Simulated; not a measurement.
Harmonic frequencies (cm⁻¹) at PBE0-D4/def2-TZVP from the program: 85, 140, 200, 225, 270, 326, 510, 519, 762, 808, 899, 951, 1014, 1075, 1089, 1114, 1168, 1198, 1232, 1296, 1311, 1374, 1385, 1411, 1412, 1466, 1497, 2569, 2646, 2930, 2996, 3040, 3043, 3090, 3099, 3868.

Each molecule was computed in one conformer, which needn't be the lowest.

(1) Which molecule is it?
A. `[BH3-][O+]=C(C)C`
B. `CBOCC`
C. `BCCOC`
D. `BCCCO`

Answers

(1) D.

Wall times of runs on species here: PBE0-D4/def2-TZVP vibrational analysis (4 runs), 1.7 to 8.9 min each. They ran on 4 threads of various Intel Xeon processors (where recorded). Some shared hosts; development build.
